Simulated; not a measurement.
Values are calculated unless marked as measured or tabulated.
Species: Md+. Configuration: [Rn] 5f13 7s1 (the NIST ground configuration). Level of theory: Dirac Kohn-Sham, BLYP, spin-unpolarised, spherical densities, point nucleus; open shells fill j = l - 1/2 first (a radial shooting solver on a logarithmic mesh with Libxc functionals).

Spin-orbit splittings of the eigenvalues, e(l+1/2) - e(l-1/2), with zeta = 2 splitting/(2l+1) and mean radii in bohr:

shell  occ.  splitting (eV)  zeta (eV)  <r> j=l-1/2  <r> j=l+1/2
2p        6            6172       4114      0.03875      0.05031
3p        6            1457      971.2       0.1188       0.1394
3d       10           277.0      110.8       0.1196       0.1255
4p        6           397.3      264.8       0.2712       0.3104
4d       10           69.93      27.97       0.3037       0.3149
4f       14           19.54      5.583       0.2971       0.3024
5p        6           103.9      69.25       0.5723       0.6546
5d       10           15.25      6.101       0.7142       0.7423
5f       13           2.139     0.6111        1.068        1.115
6p        6           15.56      10.37        1.375        1.672

Timing: the run behind this took 0.21 s of wall time on one thread (processor not recorded).
